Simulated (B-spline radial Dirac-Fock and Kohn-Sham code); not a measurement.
## Electron momentum distribution of Hs¹⁰⁴⁺: Compton profiles

System: the Hs¹⁰⁴⁺ ion, configuration [He] 2s2 (predicted ground configuration).

Level of theory: the impulse approximation on Dirac-Fock orbitals of the configuration average with a finite nucleus; a radial B-spline solver. pz is in atomic units of momentum; subshell profiles are per electron, for a selection of subshells; open shells are spread over both j values by their weights.

| pz | J total | J 1s1/2 | J 2s1/2 |
| --- | --- | --- | --- |
| 0 | 0.05060 | 0.00557 | 0.0197 |
| 1.4 | 0.05047 | 0.00556 | 0.0197 |
| 1.6 | 0.05043 | 0.00556 | 0.0196 |
| 1.8 | 0.05038 | 0.00556 | 0.0196 |
| 2 | 0.05033 | 0.00556 | 0.0196 |
| 2.5 | 0.05018 | 0.00556 | 0.0195 |
| 3 | 0.04999 | 0.00556 | 0.0194 |
| 4 | 0.04953 | 0.00555 | 0.0192 |
| 5 | 0.04894 | 0.00554 | 0.0189 |
| 7 | 0.04741 | 0.00552 | 0.0182 |
| 10 | 0.04438 | 0.00547 | 0.0167 |
| 15 | 0.03802 | 0.00536 | 0.0136 |
| 20 | 0.03112 | 0.00521 | 0.0103 |
| 30 | 0.01947 | 0.00482 | 0.00492 |
| 40 | 0.01262 | 0.00434 | 0.00197 |
| 60 | 0.007677 | 0.00332 | 0.000522 |
| 100 | 0.004282 | 0.00172 | 0.000422 |

J(0) = 0.05060. The 2s1/2 subshell gives the largest part, 78 %.

Mean momentum ⟨p⟩ by subshell (a.u.): 1s1/2 160, 2s1/2 58.5.

Values without a named source are computed, but for edge energies of neutral atoms, which are taken from tables.
